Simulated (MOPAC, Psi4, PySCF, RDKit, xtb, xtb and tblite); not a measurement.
Torsional profile of C4H8Si, SMILES C#C[SiH2]CC. Scanned: dihedral C2–Si3–C4–C5; all other coordinates were relaxed at GFN2-xTB. Points at φ and −φ are mirror images.

Geometry of the scan point at 60° (Å):
```
13

C     -2.7139     0.9845     0.0099
C     -1.8804     0.1180    -0.0043
Si    -0.5788    -1.1990    -0.0075
C      1.0203    -0.4388     0.6965
C      0.8559     0.0794     2.1211
H     -3.4460     1.7408     0.0191
H     -0.3624    -1.6431    -1.3904
H     -1.0407    -2.3059     0.8406
H      1.3498     0.3823     0.0564
H      1.8195    -1.1830     0.6773
H      0.0833     0.8447     2.1614
H      0.5690    -0.7264     2.7940
H      1.7855     0.5128     2.4884
```

- GFN2-xTB (xtb and tblite)
- MMFF94 // GFN2-xTB (RDKit)
- B3LYP/def2-TZVP // GFN2-xTB (Psi4)
- B3LYP-D3(BJ)/def2-TZVP // GFN2-xTB (Psi4)
- PBE/def2-TZVP // GFN2-xTB (Psi4)
- PBE-D3(BJ)/def2-TZVP // GFN2-xTB (Psi4)
- wB97X-D/def2-TZVP // GFN2-xTB (Psi4)
- MP2/cc-pVTZ = DF-MP2 (frozen core)/cc-pVTZ // GFN2-xTB (Psi4)
- HF/cc-pVTZ // GFN2-xTB (Psi4)
- UFF // GFN2-xTB (RDKit)
- PM3, restricted, heats of formation // GFN2-xTB (MOPAC)
- AM1, restricted, heats of formation // GFN2-xTB (MOPAC)
- GFN1-xTB // GFN2-xTB (xtb)
- RKS-B3LYP/6-31G* = restricted B3LYP/6-31G*, spherical d // GFN2-xTB (PySCF 2.14.0)
- RHF/STO-3G = restricted Hartree-Fock/STO-3G // GFN2-xTB (PySCF)
- RKS-LDA (SVWN5)/6-31G* = restricted LDA (SVWN5)/6-31G*, spherical d // GFN2-xTB in PySCF 2.14.0
- RKS-M06-2X/6-31G* = restricted M06-2X/6-31G*, spherical d // GFN2-xTB (PySCF)

Least-squares fit of E(φ) = a0 + Σ (a_n cos nφ + b_n sin nφ), n = 1 to 4, to the 18 scan points, in kJ/mol above the lowest point of each profile (levels whose profile four harmonics don't fit are not listed):

```tsv
method	a0	a1	b1	a2	b2	a3	b3	a4	b4	rms of fit
GFN2-xTB	2.47	-0.09	0.00	0.09	0.00	2.34	0.00	0.10	0.00	0.01
MMFF94	4.17	1.24	0.00	0.86	0.00	3.81	0.00	-0.15	0.00	0.09
B3LYP/def2-TZVP	3.83	0.47	0.00	0.55	0.00	3.75	0.00	0.11	0.00	0.02
B3LYP-D3(BJ)/def2-TZVP	4.35	-0.63	0.00	0.29	0.00	3.83	0.00	0.15	0.00	0.01
PBE/def2-TZVP	3.83	0.07	0.00	0.40	0.00	3.63	0.00	0.14	0.00	0.02
PBE-D3(BJ)/def2-TZVP	4.16	-0.60	0.00	0.26	0.00	3.67	0.00	0.17	0.00	0.02
wB97X-D/def2-TZVP	4.33	-0.61	0.00	0.29	0.00	3.79	0.00	0.11	0.00	0.04
MP2/cc-pVTZ	4.84	-1.13	0.00	0.14	0.00	4.14	0.00	0.15	0.00	0.01
HF/cc-pVTZ	4.17	0.83	0.00	0.75	0.00	4.16	0.00	0.02	0.00	0.03
UFF	4.41	0.73	0.00	0.63	0.00	4.42	0.00	0.03	0.00	0.06
PM3	2.43	1.32	0.00	0.56	0.00	1.74	0.00	0.08	0.00	0.03
AM1	2.50	1.71	0.00	0.50	0.00	1.33	0.00	0.04	0.00	0.02
GFN1-xTB	2.94	-0.17	0.00	0.11	0.00	2.81	0.00	0.05	0.00	0.02
RKS-B3LYP/6-31G*	3.67	0.17	0.00	0.44	0.00	3.44	0.00	0.20	0.00	0.02
RHF/STO-3G	3.15	0.43	0.00	0.37	0.00	3.12	0.00	0.06	0.00	0.01
RKS-LDA (SVWN5)/6-31G*	4.21	-1.15	0.00	-0.07	0.00	3.55	0.00	0.35	0.00	0.06
RKS-M06-2X/6-31G*	4.13	-1.08	0.00	0.02	0.00	3.45	0.00	0.22	0.00	0.01
```

MMFF94 has few fitted parameters for silicon.
